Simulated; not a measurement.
Reactions of AlH₅OSi (`[AlH2][O][SiH3]`).

Program: an electronic-structure code. Geometries: PBE0-D4/def2-TZVP. ΔE: electronic, gas phase. CCSD(T)/CBS adds triple-zeta CCSD(T) − MP2 to the extrapolated MP2 energy (def2 sets, frozen cores). This one scheme is used for every species. Double bonds are as drawn, so ΔE can hold a change between cis and trans. One conformer a species, not always the lowest.

Q: Order these by ΔE at CCSD(T)/CBS, lowest first. (An estimate is asked.)
A. `[AlH2][O][SiH3]` + `B[SiH2]CS` → `B[SiH2]CS[SiH3]` + `[OH][AlH2]`
B. `[AlH2][O][SiH3]` + `C=[C](O)[AlH2]` → `C=C(O)[SiH3]` + `[AlH2][O][AlH2]`
C. `[AlH2][O][SiH3]` + `C=C[Si](N)(Cl)O[SiH3]` → `N[Si]([SiH3])(Cl)O[SiH3]` + `C=C[O][AlH2]`
D. `[AlH2][O][SiH3]` + `O[SiH](F)[AlH2]` → `[AlH2][O][SiH2][AlH2]` + `O[SiH2]F`
E. `[AlH2][O][SiH3]` + `BCN(B)C` → `BC[N](B)[AlH2]` + `CO[SiH3]`
F. `[AlH2][O][SiH3]` + `[SiH3][SiH2]BCl` → `[SiH3][O][AlH][SiH3]` + `[SiH3]BCl`
G. `[AlH2][O][SiH3]` + `O=C/C=C\O` → `O/C=[CH]\[AlH2]` + `O=CO[SiH3]`

A: B (-10.1 kcal/mol), D (-1.2 kcal/mol), F (+0.8 kcal/mol), A (+12.5 kcal/mol), E (+28.6 kcal/mol), G (+37.3 kcal/mol), C (+45.5 kcal/mol).

Largest T1 diagnostic: 0.018, for `O=C/C=C\O`.

Wall-clock times of runs on species here: PBE0-D4/def2-TZVP vibrational analysis (18 runs), 22 s to 3.8 min each. They ran on 2 to 4 threads of various AMD EPYC, Arm Neoverse and Intel Xeon processors (where recorded). Some shared hosts; development build.
